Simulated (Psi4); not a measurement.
H3Ga, singlet, at a GFN2-xTB geometry (such geometries of metal compounds can be far from the true shape).

Here is a job for Psi4.
```
memory 2 GB

molecule mol {
0 1
Ga    0.000000   -0.000000    0.000000
H     0.662182   -0.427565    1.353833
H    -0.300593    1.511378   -0.282030
H    -0.361589   -1.083813   -1.071803
}

set {
  basis 6-31g*
  reference rks
  scf_type pk
  puream true
  d_convergence 1e-8
  dft_radial_points 99
  dft_spherical_points 590
}

energy('r2scan')
print_variables()
```

What is the computed nuclear repulsion energy (R2SCAN/6-31G* in Psi4)?

31.9998 Eh

Give the number of basis functions at the level R2SCAN/6-31G*.

38

Give the total energy at the level R2SCAN/6-31G*.

-1926.315724 Ha

Roughly what does it cost on one core?

very roughly 28 core-seconds.
